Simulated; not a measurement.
Initial-state core-level shifts of the dubnium ion Db+ when its valence configuration changes from [Rn] 5f14 6d2 7s2. All-electron calculation, Dirac Kohn-Sham, PBEsol, spin-unpolarised, spherical densities, point nucleus; open shells fill j = l - 1/2 first. Program: a radial shooting solver on a logarithmic mesh with Libxc functionals. Shifts are changes of the shell-averaged eigenvalues in eV (positive: less bound).

| valence | 3p | 4p | 4d | 5p |
|---|---|---|---|---|
| 5f14 6d2 7s1.5 7p0.5 | -0.588 | -0.590 | -0.589 | -0.589 |
| 5f14 6d1 7s2 7p1 | -3.034 | -3.030 | -3.032 | -3.037 |
| 5f14 6d1.5 7s2 7p0.5 | -1.502 | -1.500 | -1.501 | -1.505 |
| 5f13.5 6d1 7s2 7p1.5 | -8.251 | -8.193 | -8.191 | -7.996 |
| 5f13 6d3 7s2 | -7.217 | -7.115 | -7.105 | -6.691 |
| 5f12 6d4 7s2 | -14.671 | -14.431 | -14.407 | -13.482 |
| 5f14 6d2 7s1 7p1 | -1.165 | -1.169 | -1.169 | -1.167 |
| 5f13 6d2 7s1.5 7p1.5 | -10.919 | -10.810 | -10.802 | -10.383 |
| 5f13 6d2 7s2 7p1 | -10.362 | -10.251 | -10.243 | -9.826 |

Timing: 10 timed runs behind this took 0.31 to 0.34 s of wall time each (median 0.33 s), on one thread (processor not recorded).
